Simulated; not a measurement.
Reaction (formal hydrolysis of the Al–N bond): `[NH2][AlH][O]CF` + H₂O → `[OH][AlH][O]CF` + NH₃

Gas-phase electronic energies from the program, PBE0-D4/def2-TZVP geometries. CCSD(T)/CBS adds triple-zeta CCSD(T) − MP2 to the extrapolated MP2 energy (def2 sets, frozen cores). This one scheme is used for every species. DFT in def2-TZVPP. HSE06 is defined as in plane-wave codes. One conformer a species, not always the lowest.

| level | ΔE (kJ/mol) |
| --- | --- |
| B97M-V | -50.1 |
| r2SCAN0-D4 | -47.5 |
| ωB97M-V | -47.8 |
| PBE0 | -46.1 |
| HSE06 | -45.9 |
| MP2/def2-TZVPP | -48.3 |
| SCS-MP2/def2-TZVPP | -49.3 |
| CCSD/def2-TZVPP | -47.9 |

Question: What does CCSD(T)/CBS give? (Best estimate.)

Answer: Computed: -45.0 kJ/mol. The listed levels differ from it by -5.1, -2.5, -2.8, -1.1, -0.9, -3.3, -4.3, -2.9 kJ/mol.

Largest T1 diagnostic among the species: 0.013.

Leaving LDA and LC-ωPBE aside and taking each functional with its dispersion term where it has one, the values, not all of them listed here, spread over 5.7 kJ/mol, from B2PLYP to revPBE-D4. At CCSD(T), def2-SVP lies −3.9 kJ/mol from the extrapolated value and def2-TZVPP −2.7 kJ/mol.

CCSD(T)/CBS has its own doubt, a few kJ/mol and more with outer-core shells, so smaller differences from it don't rank the levels.

Wall-clock times of runs on species here (3 to 10 atoms): revPBE-D4/def2-TZVPP single point (4 runs), 0.2 to 2.4 s each; PBE0-D4/def2-TZVP vibrational analysis (4 runs), 0.8 s to 2.4 min each. They ran on 2 to 4 threads of various AMD EPYC, Arm Neoverse and Intel Xeon processors (where recorded). Some hosts were shared with other jobs. The program was a development build.
